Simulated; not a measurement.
Computed with an electronic-structure code on PBE0-D4/def2-TZVP structures; ΔE is electronic, products minus reactants. CBS: MP2 limit from def2 TZ/QZ plus the TZ coupled-cluster correction, frozen cores. This one scheme is used for every species. Functionals use def2-TZVPP. For Ge, Se outer-core shells are correlated without core-valence functions, which leaves a few kJ/mol of doubt a bond. Scalar relativity is left out up to krypton. One conformer a species, not always the lowest.

Reaction (formal exchange of groups at the Se–C bond): `[SeH][CH]1[CH2][GeH2]1` + `O=CO` → `O=C(O)[SeH]` + `[CH2]1[CH2][GeH2]1`

(1) Is it downhill or uphill in electronic energy at CCSD(T)/CBS, and by how much? (Best estimate.)

(2) What do these levels give: r2SCAN-D4, PBE0-D4, ωB97M-V, B2PLYP, PBE, HF/def2-TZVPP, CCSD(T)/def2-TZVPP, HF/def2-QZVPP, MP2/def2-QZVPP, HF/CBS(def2), MP2/CBS(def2), CCSD/CBS(def2)? (An estimate is asked.)

Largest T1 diagnostic among the species: 0.016.

Results:

(1) The program gave: Downhill: ΔE = -3.2 kcal/mol.

(2) The calculation gave: r2SCAN-D4 -7.1, PBE0-D4 -5.2, ωB97M-V -4.5, B2PLYP -4.9, PBE -6.9, HF/def2-TZVPP -3.2, CCSD(T)/def2-TZVPP -3.3, HF/def2-QZVPP -3.1, MP2/def2-QZVPP -2.7, HF/CBS(def2) -3.1, MP2/CBS(def2) -2.7, CCSD/CBS(def2) -3.0 kcal/mol.

From PBE to PBE0 (25 % exact exchange), in def2-TZVPP and without D4, ΔE moves by +1.1 kcal/mol. The D4 term adds +1.0 kcal/mol with B3LYP and +0.6 kcal/mol with PBE0; it sums over pairs of atoms, weighted by their polarisabilities, and B3LYP, whose exchange is more repulsive, gets the larger term.

B3LYP here is the variant with VWN-RPA as its local correlation; programs differ in this.

Wall-clock times of runs on species here (5 to 10 atoms): PBE0-D4/def2-TZVPP single point (4 runs), 1.6 to 3.9 s each on 2 to 4 threads; wB97M-V/def2-TZVPP single point (4 runs), 4.5 to 16 s each on 2 to 4 threads; MP2/def2-QZVPP single point (3 runs), 18 to 33 s each on 2 to 4 threads; CCSD(T)/def2-QZVPP single point, 8 min on 2 threads. They ran on various AMD EPYC, Arm Neoverse and Intel Xeon processors. The hosts were shared, so the times are rough. The program was a development build.
